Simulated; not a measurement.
Intended: ClPb, charge +1, singlet, at a GFN2-xTB geometry (such geometries of metal compounds can be far from the true shape) (core potentials on Pb), B3LYP/def2-SVP run with an electronic-structure code.

The input:
Input:
```yaml
crystal:
  periodic: [false, false, false]
  atoms:
    - {symbol: Pb, position_ang: [-0.00000000, -0.00000000, -0.40772011]}
    - {symbol: Cl, position_ang: [0.00000000, 0.00000000, 1.96664995]}
basis:
  gaussian:
    orbitals: def2-SVP
hamiltonian:
  xc: b3lyp
total_charge: 2
```

Output, abridged:

```
Functional definition: B3LYP
505 factors; integrals over basis functions are off by at most 2.7e-4 eV
mean field evaluation 1: about -17729.1632 eV, gradient 6.1e1 eV
mean field evaluation 2: about -17729.2117 eV, gradient 6.1e1 eV
mean field evaluation 4: about -17743.0786 eV, gradient 2.0e1 eV
mean field evaluation 8: about -17745.8638 eV, gradient 7.1e-1 eV
mean field evaluation 16: about -17745.8759 eV, gradient 2.0e-3 eV
mean field evaluation 32: about -17746.1847 eV, gradient 2.0e-5 eV
mean field evaluation 64: about -17745.9093 eV, gradient 7.9e-1 eV
mean field evaluation 96: about -17721.8111 eV, gradient 1.8e1 eV
mean field -17746.18474698 eV, -652.1602606554 hartree, gradient 7.3e-7 eV, S^2 0.750000; 5 other end points of the search recorded, 0 dependent functions left out
reference -17746.18493043 eV, -652.1602673973 hartree; 19, 18 occupied and 25, 26 virtual orbitals, 505 factors
Total energy: -17746.18493043 eV, -652.1602673973 hartree
```

Problem. Diagnose this run.

Solution. The charge was typed as 2. The run ends without an error, but with the wrong result: -652.16027 Eh against -652.79049 Eh for the correct input (395.5 kcal/mol). Signs: <S^2> 0.75 in place of 0.00. Mend: total_charge 1.
```diff
   xc: b3lyp
-total_charge: 2
+total_charge: 1
```
